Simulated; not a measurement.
CH4ClGaGe: where a starting geometry ends

The starting geometry of this gas-phase singlet was optimised with GFN2-xTB.

```xyz
8

C     0.0151   -1.0703   -1.1856
Cl   -1.8119    0.9754    0.4224
Ga    0.0332    2.3531   -0.0816
Ge   -0.3296   -0.8774    0.8174
H     0.8191   -1.7866   -1.3565
H     0.2982   -0.1223   -1.6547
H    -0.8756   -1.4457   -1.6916
H     1.0087    0.4762    0.9500
```

Question: Where would you expect an optimisation with PBE0-D3(BJ)/def2-SVP to take it?

Answer: A new bond forms, giving a structure with Cl2 bridging Ga3 and Ge4, H8 bridging Ga3 and Ge4, given below by its coordinates. Distances that change by over a tenth: Ga3–H8 (2.35 → 1.96 Å). Contacts that close: Ge4–H8 (1.91 → 1.69 Å).

The energy falls by 0.40 eV over 11 steps:

```json
{"step": "1", "E − E(last) (eV)": "0.399"}
{"step": "2", "E − E(last) (eV)": "0.039"}
{"step": "3", "E − E(last) (eV)": "0.017"}
{"step": "4", "E − E(last) (eV)": "0.007"}
{"step": "5", "E − E(last) (eV)": "0.005"}
{"step": "7", "E − E(last) (eV)": "0.001"}
{"step": "8", "E − E(last) (eV)": "0.000"}
{"step": "9", "E − E(last) (eV)": "0.000"}
{"step": "10", "E − E(last) (eV)": "0.000"}
{"step": "11", "E − E(last) (eV)": "0.000"}
```

Final geometry (Å):

```xyz
8

C     0.0312   -0.9901   -1.1701
Cl   -1.9049    0.9693    0.4516
Ga    0.2274    2.0264   -0.1290
Ge   -0.2647   -0.7996    0.8186
H     0.8798   -1.6771   -1.3275
H     0.2364   -0.0709   -1.7514
H    -0.8678   -1.4500   -1.6090
H     0.8198    0.4944    0.9367
```

Frequencies at the end are all real (lowest 66 cm⁻¹). Run with an electronic-structure code, 38 s on 2 threads of Arm Neoverse V2, with other jobs on the host.
